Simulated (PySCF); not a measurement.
## A series of derivatives of C#CC(=C)C(=C)F

Parent skeleton `[CH:1]#[C:2][C:3](=[CH2:4])[C:5](=[CH2:6])[F:7]`; one hydrogen on atom 1 is replaced by X. Hydrogens on one atom are averaged.

Computational details: GFN2-xTB structure, PBE0/pcSseg-1 with gauge-including orbitals, in PySCF 2.14 (equivalent nuclei averaged, in vacuum, relativity neglected, single conformer).

References, each an isolated molecule treated in the same way: TMS for $^{13}$C (186.93 ppm) and $^{1}$H (31.72 ppm); $^{19}$F (170.95 ppm) against CFCl3.

Parent (X = H): C1 89.5, C2 84.6, C3 129.1, C4 133.6, C5 172.4, C6 102.2, F7 -118.3, H(C4) 6.24, H(C6) 5.37 ppm. Effects are Δδ = δ(X) − δ(H), positive for deshielding.

(1) Give Δδ (ppm) for X = C2H5, cPr, iPr, CH3, CH2F, CH2SiH3, propynyl, ethynyl, CHF2.

(2) Which position responds most, and to which substituents?

Answers

(1) 
| X | SMILES | C1 | C2 | C3 | C4 | C5 | C6 | F7 | H(C4) | H(C6) |
| --- | --- | --- | --- | --- | --- | --- | --- | --- | --- | --- |
| C2H5 | C=C(F)C(=C)C#CCC | +14.6 | -1.1 | +1.0 | -4.0 | +0.9 | -1.1 | +0.1 | -0.23 | -0.10 |
| cPr | C=C(F)C(=C)C#CC1CC1 | +17.7 | -5.7 | +0.8 | -4.4 | +0.6 | -1.9 | +0.0 | -0.22 | -0.28 |
| iPr | C=C(F)C(=C)C#CC(C)C | +18.4 | -0.8 | +1.0 | -3.8 | +0.8 | -1.1 | +0.1 | -0.22 | -0.11 |
| CH3 | C=C(F)C(=C)C#CC | +8.7 | -1.8 | +1.2 | -3.4 | +0.8 | -1.1 | +0.0 | -0.22 | -0.13 |
| CH2F | C=C(F)C(=C)C#CCF | +6.2 | +10.6 | +0.1 | -3.9 | -0.9 | +0.8 | -0.1 | -0.20 | +0.03 |
| CH2SiH3 | C=C(F)C(=C)C#CC[SiH3] | +10.1 | -2.3 | +1.1 | -3.8 | +1.0 | -1.0 | -0.1 | -0.22 | -0.09 |
| propynyl | C=C(F)C(=C)C#CC#CC | -1.4 | -10.3 | +0.2 | -0.1 | +0.1 | -0.1 | +1.2 | -0.03 | -0.05 |
| ethynyl | C#CC#CC(=C)C(=C)F | -2.0 | -10.4 | -0.5 | +2.6 | -0.4 | +0.6 | +1.8 | +0.12 | +0.00 |
| CHF2 | C=C(F)C(=C)C#CC(F)F | +2.7 | +7.8 | -1.0 | +1.7 | -1.3 | +1.4 | +0.6 | +0.08 | +0.08 |

(2) C2: from -10.4 ppm with ethynyl to +10.6 ppm with CH2F.

Unscaled 19F shifts against computed CFCl3 carry errors that often reach 10 to 50 ppm.

Cost: 10 timed runs behind this (PBE0/pcSseg-1 NMR shielding; inputs of 12 to 21 atoms) took 14 to 56 s of wall time each (median 40 s), on one thread of Arm Neoverse V1. The hosts were shared with other jobs, which can slow a run.
